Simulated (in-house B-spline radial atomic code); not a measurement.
Rn⁷⁺. Computed with a B-spline radial atomic code. Model: all-electron spherical atom, spin shells full or empty, radial basis limit, no spin-orbit coupling, Breit or QED, empty-state partial waves extrapolated as (l+1/2)^-4, RPA, G0W0 and static COHSEX of the highest shell as one setting changes (uncorrelated shells keep exact exchange).

In a row where one electron alone is correlated, RPA and GW hold only self-correlation.

Without the two-electron picture change, core correlation of heavy ions comes too large.

Given: element Rn; charge 7; filled core Xe; hamiltonian one-electron scalar X2C; mean-field start LDA VWN5; highest l of empty states 9; nuclear rms radius 5.6915 fm; highest mean-field shell 6s up.

Shell: 4f 7 7, 5d 5 5, 6s 1 0 (electrons up and down).

```json
{"lowest nl shells left uncorrelated": "0", "RPA correlation energy (hartree)": "-7.2691", "G0W0 level (eV)": "-105.32", "G0W0 minus most complete (meV)": "0", "COHSEX level (eV)": "-107.3"}
{"lowest nl shells left uncorrelated": "1", "RPA correlation energy (hartree)": "?", "G0W0 level (eV)": "?", "G0W0 minus most complete (meV)": "?", "COHSEX level (eV)": "?"}
{"lowest nl shells left uncorrelated": "2", "RPA correlation energy (hartree)": "-6.7875", "G0W0 level (eV)": "-105.32", "G0W0 minus most complete (meV)": "-1.5", "COHSEX level (eV)": "-107.3"}
{"lowest nl shells left uncorrelated": "3", "RPA correlation energy (hartree)": "-6.1532", "G0W0 level (eV)": "-105.31", "G0W0 minus most complete (meV)": "0.5", "COHSEX level (eV)": "-107.3"}
{"lowest nl shells left uncorrelated": "4", "RPA correlation energy (hartree)": "-5.95", "G0W0 level (eV)": "-105.32", "G0W0 minus most complete (meV)": "-7.1", "COHSEX level (eV)": "-107.31"}
{"lowest nl shells left uncorrelated": "5", "RPA correlation energy (hartree)": "-5.3186", "G0W0 level (eV)": "-105.32", "G0W0 minus most complete (meV)": "-4.6", "COHSEX level (eV)": "-107.31"}
{"lowest nl shells left uncorrelated": "6", "RPA correlation energy (hartree)": "-4.2643", "G0W0 level (eV)": "-105.3", "G0W0 minus most complete (meV)": "13.6", "COHSEX level (eV)": "-107.28"}
{"lowest nl shells left uncorrelated": "7", "RPA correlation energy (hartree)": "-4.074", "G0W0 level (eV)": "-105.34", "G0W0 minus most complete (meV)": "-24", "COHSEX level (eV)": "-107.36"}
{"lowest nl shells left uncorrelated": "8", "RPA correlation energy (hartree)": "-3.5003", "G0W0 level (eV)": "-105.34", "G0W0 minus most complete (meV)": "-24.5", "COHSEX level (eV)": "-107.37"}
{"lowest nl shells left uncorrelated": "9", "RPA correlation energy (hartree)": "-2.5264", "G0W0 level (eV)": "-105.29", "G0W0 minus most complete (meV)": "27.5", "COHSEX level (eV)": "-107.29"}
{"lowest nl shells left uncorrelated": "10", "RPA correlation energy (hartree)": "?", "G0W0 level (eV)": "?", "G0W0 minus most complete (meV)": "?", "COHSEX level (eV)": "?"}
{"lowest nl shells left uncorrelated": "11", "RPA correlation energy (hartree)": "-1.0035", "G0W0 level (eV)": "-105.13", "G0W0 minus most complete (meV)": "189.1", "COHSEX level (eV)": "-107.07"}
{"lowest nl shells left uncorrelated": "12", "RPA correlation energy (hartree)": "-0.60473", "G0W0 level (eV)": "-105.02", "G0W0 minus most complete (meV)": "291.7", "COHSEX level (eV)": "-106.91"}
{"lowest nl shells left uncorrelated": "13", "RPA correlation energy (hartree)": "-0.016313", "G0W0 level (eV)": "-103.47", "G0W0 minus most complete (meV)": "1849.5", "COHSEX level (eV)": "-104.38"}
```

(1) What follows for lowest nl shells left uncorrelated = 10?

(2) What follows for lowest nl shells left uncorrelated = 1?

## Answers

(1) RPA correlation energy -1.1384 hartree; G0W0 level -105.07 eV; G0W0 minus most complete 248.5 meV; COHSEX level -106.96 eV.

(2) RPA correlation energy -7.0074 hartree; G0W0 level -105.32 eV; G0W0 minus most complete 0.2 meV; COHSEX level -107.3 eV.

Run times: 14 timed runs behind this took 1.7 to 14 s of wall time each (median 8.6 s), on one thread of Intel Xeon Platinum 8259CL (Skylake/Cascade Lake). The hosts were shared with other jobs.
